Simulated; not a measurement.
Reactions of C₂H₇AlOS (`[CH3][AlH][O]CS`).

Isolated molecules relaxed with PBE0-D4/def2-TZVP; ΔE leaves out vibrations. CCSD(T)/CBS adds triple-zeta CCSD(T) − MP2 to the extrapolated MP2 energy (def2 sets, frozen cores). This one scheme is used for every species, atoms too. DFT in def2-TZVPP. B3LYP here is the variant with VWN-RPA as its local correlation; programs differ in this. No spin–orbit coupling; open shells (•) take unrestricted orbitals. Spin–orbit coupling would lower the free atoms: a little for Al, C, O, S. Elements past krypton have def2 core potentials. For Se, Sn outer-core shells are correlated without core-valence functions, so the limit isn't a true one: a few kJ/mol of doubt a bond, and 10 to 20 or more in all where bonds break to atoms. Scalar relativity is left out up to krypton. One conformer a species, not always the lowest. Close contacts that the SMILES don't draw, and that count in the energies: S···Al 2.56 Å in `[CH3][AlH][O]CS`; S···Al 2.54 Å in `[AlH2][O]CS`.

```
                                                            reaction  B3LYP-D4 (kJ/mol)  HF/CBS(def2) (kJ/mol)  CCSD/CBS(def2) (kJ/mol)  PBE0-D4 (kJ/mol)  CCSD(T)/CBS(def2) (kJ/mol)
                     `[CH3][AlH][O]CS` → Al• + 2 C• + 7 H• + O• + S•               4241                   3096                     4194              4250                        4257
                        `[CH3][AlH][O]CS` + H₂ → `[AlH2][O]CS` + CH₄                -25                    -49                      -27               -24                         -22
             `[CH3][AlH][O]CS` + SiH₄ → `[CH3][AlH][O]C[SiH3]` + H₂S                 -5                    -17                       -9                 5                          -3
   `[CH3][AlH][O]CS` + `N=C[SeH]` → `[CH3][AlH][C](=N)[SeH]` + `OCS`                154                    156                      151               157                         151
`[CH3][AlH][O]CS` + `C=C1N[SiH2]1` → `C=C1[SiH2]N1C` + `[AlH2][O]CS`                 56                     49                       62                59                          62
 `[CH3][AlH][O]CS` + `[OH][SnH3]` → `SC[O][SnH3]` + `[CH3][AlH][OH]`                 -1                     -6                       -3                 7                          -2
```

Largest T1 diagnostic: 0.018, for Al•.

Wall times of runs on species here (2 to 14 atoms): PBE0-D4/def2-TZVPP single point (15 runs), 0.05 to 7.5 s each; B3LYP-D4/def2-TZVPP single point (15 runs), 0.1 to 11 s each; PBE0-D4/def2-TZVP relaxation (15 runs), 0.15 s to 3.6 min each; CCSD(T)/def2-TZVPP single point (15 runs), 0.1 s to 17 min each; PBE0-D4/def2-TZVP vibrational analysis (12 runs), 0.15 s to 3.9 min each. They ran on 2 to 4 threads of various AMD EPYC, Arm Neoverse and Intel Xeon processors (where recorded). Some hosts were shared, and the program was a development build.
